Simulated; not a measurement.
Species: the oxygen ion O+. Configuration: [He] 2p3 3s2 (not the ground configuration).

All-electron calculation, scalar-relativistic Kohn-Sham, PBE, spin-unpolarised, spherical densities, point nucleus. Program: a radial shooting solver on a logarithmic mesh with Libxc functionals.

Energy parts (eV):
total: -1943.980
kinetic: 1942.675
electron-nucleus: -4413.652
Hartree: 717.915
exchange-correlation: -190.918

Orbitals (lengths in bohr, moments of r in powers of bohr; <r^-3> diverges for s and p1/2):
[
 {"orbital": "1s", "occ.": "2", "eigenvalue (eV)": "-562.7214", "<r^-3>": "-", "<1/r>": "7.649", "<r^4>": "0.007496"},
 {"orbital": "2p", "occ.": "3", "eigenvalue (eV)": "-43.7524", "<r^-3>": "7.949", "<1/r>": "1.365", "<r^4>": "2.679"},
 {"orbital": "3s", "occ.": "2", "eigenvalue (eV)": "-11.3951", "<r^-3>": "-", "<1/r>": "0.4413", "<r^4>": "187.3"}
]

The highest occupied level is 3s at -11.395 eV. Summed over all electrons, <r^2> = 25.54 bohr^2, which gives a Langevin (diamagnetic) susceptibility term of -20.2 x 10^-6 cm^3/mol.

The calculation behind this needed 0.06 s of wall time on one thread (processor not recorded).
